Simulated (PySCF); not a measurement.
Match each property card to its molecule.

Structures:
1. `Nc1cccnc1`
2. `ClC[SiH]1[SiH2][SiH2][SiH2]1`
3. `[CH3][Hf+]1234([CH3])([CH3])<-[cH]5[cH]->1[cH]->2[cH-]->3[cH]->45`
4. `C=C1C=C1F`

Card P (geometry PBE0-D3(BJ)/def2-SVP):
* Rotational constants A, B, C: 5.811, 2.675, 1.834 GHz
* Static isotropic polarisability (CAM-B3LYP/def2-SVPD): 73.4 au
* Strongest line among the 10 lowest singlet transitions (TDDFT CAM-B3LYP/def2-SVPD): S8 at 6.97 eV (178 nm, f = 0.330)
* Vertical ionisation energy (ΔSCF CAM-B3LYP/def2-SVPD): 8.24 eV
* Lowest triplet excitation (Tamm–Dancoff) (TDA CAM-B3LYP/def2-SVPD): 3.70 eV
* Largest of the computed one-bond spin–spin couplings (means over like bonds) (B3LYP/pcJ-1, spin–dipole term left out for some pairs): 13C–1H +189.2, 13C–1H +182.5, 13C–1H +167.6, 13C–1H +163.8, 15N–1H -87.1 (×2), 13C–13C +65.3, 13C–13C +63.9, 13C–13C +63.6 Hz

Card Q (geometry PBE0-D3(BJ)/def2-SVP):
- Rotational constants A, B, C: 13.502, 3.899, 3.025 GHz
- Static isotropic polarisability (PBE0/def2-SVPD): 47.5 au
- Vertical ionisation energy (ΔSCF PBE0/def2-SVPD): 8.46 eV
- Point group: Cs
- 13C chemical shifts (computed TMS as zero) by class (GIAO CAM-B3LYP/pcSseg-2): 166.9 (1 C), 135.6 (1 C), 110.0 (1 C), 62.8 (1 C) ppm
- HOMO energy (PBE0/def2-SVPD): -6.27 eV

Card R (geometry PBE0-D3(BJ)/def2-SVP):
* Rotational constants A, B, C: 1.568, 1.032, 1.029 GHz
* Static isotropic polarisability (PBE0/def2-SVPD): 131.5 au
* Lowest singlet excitation (TDDFT PBE0/def2-SVPD): 4.77 eV (260 nm, f = 0.000)
* 13C chemical shifts (computed TMS as zero) by class (GIAO PBE0/pcSseg-1 (def2-TZVP on Hf)): 114.8 (5 C), 29.0 (3 C) ppm
* HOMO energy (PBE0/def2-SVPD): -7.05 eV

Card S (geometry PBE0-D3(BJ)/def2-SVP):
* Rotational constants A, B, C: 1.429, 0.976, 0.967 GHz
* Static isotropic polarisability (CAM-B3LYP/def2-SVPD): 141.7 au
* 13C chemical shifts (computed TMS as zero) by class (GIAO PBE0/pcSseg-1): 32.6 (1 C) ppm
* Lowest singlet excitation (TDDFT CAM-B3LYP/def2-SVPD): 5.10 eV (243 nm, f = 0.002)
* Isotropic shieldings of nuclei other than C and H, by class (GIAO PBE0/pcSseg-1): 383 (1 Si), 437 (1 Si), 441 (2 Si), 885 (1 Cl) ppm
* Point group: Cs

All species are isolated and taken at one optimised geometry (atoms past krypton carry core potentials, spin–orbit coupling is left out); the electronic structure was computed with PySCF and density fitting. NMR classes are plain means over equivalent atoms (diastereotopic ones count apart unless rotation or inversion swaps them), as if these changed places fast.

Problem. Which card belongs to which structure?

Solution. P = 1, Q = 4, R = 3, S = 2. What ties each card to its structure:
- 1 (card P), C5H6N2, monoisotopic mass 94.1 u, 7 heavy atoms: an asymmetric top with C = 1.834 GHz; polarisability 73.4 au for 50 electrons.
- 2 (card S), CH9ClSi4, monoisotopic mass 167.9 u, 6 heavy atoms: 1 C in 1 class; an asymmetric top with C = 0.967 GHz, the lowest such constant on the cards; polarisability 141.7 au for 88 electrons.
- 3 (card R), C8H14Hf, monoisotopic mass 290.1 u, 9 heavy atoms: 8 C in 2 classes; the least shielded carbon (114.8 ppm) is a carbon bonded to 2 C, Hf and H; a nearly prolate symmetric top with C = 1.029 GHz; polarisability 131.5 au for 134 electrons. NMR values of atoms bound to Hf lack the spin–orbit term that these neighbours bring.
- 4 (card Q), C4H3F, monoisotopic mass 70.0 u, 5 heavy atoms: 4 C in 4 classes; the least shielded carbon (166.9 ppm) is a vinylic C–F carbon; an asymmetric top with C = 3.025 GHz, the highest such constant on the cards; polarisability 47.5 au for 36 electrons.

Wall time of the runs: PBE0/pcSseg-1 NMR shielding (15 atoms), 23 s; CAM-B3LYP/pcSseg-2 NMR shielding (8 atoms), 27 s; B3LYP/pcJ-1 indirect spin-spin coupling (13 atoms), 38 s; PBE0-D3(BJ)/def2-SVP geometry optimisation (4 runs, 8 to 23 atoms), 24 s to 6.7 min each; TDDFT PBE0/def2-SVPD (2 runs, 8 to 23 atoms), 22 s to 2.1 min each; PBE0/pcSseg-1 Hf:def2-TZVP NMR shielding (23 atoms), 75 s; TDDFT CAM-B3LYP/def2-SVPD (2 runs, 13 to 15 atoms), 85 s to 3.6 min each. They ran on one thread of Arm Neoverse V1 or Intel Xeon Platinum 8259CL (where recorded). This isn't a like-for-like benchmark. Some hosts were shared, so the times are rough.
